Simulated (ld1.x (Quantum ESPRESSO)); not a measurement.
**promethium: RRKJ pseudisation with PBE, scalar-relativistic reference atom.**

Pm (Z = 61), norm-conserving RRKJ (Kleinman–Bylander form), made with ld1.x (Quantum ESPRESSO) 7.5 (PBE, scalar-relativistic). Core [Xe], reference 4f5 5d0 6s2 6p0. Waves: 6s (bound): rc 2.85 bohr; 5d (bound, empty): rc 2.85 bohr; 4f (bound): rc 1.15 bohr; 6p (bound, empty): rc 3.65 bohr. Local part: the p channel. Core correction: a·sin(br)/r model core, default radius (core density twice the valence density).

Q: Is a potential produced?

A: No. ld1.x (Quantum ESPRESSO) 7.5 stopped with "compute_chi: n is too large": the Bessel-function wave could not be built (negative determinant in compute_phi), and the routine for χ then failed on it.

Timing: the run behind this lasted 0.13 s of wall time on one thread (processor not recorded).
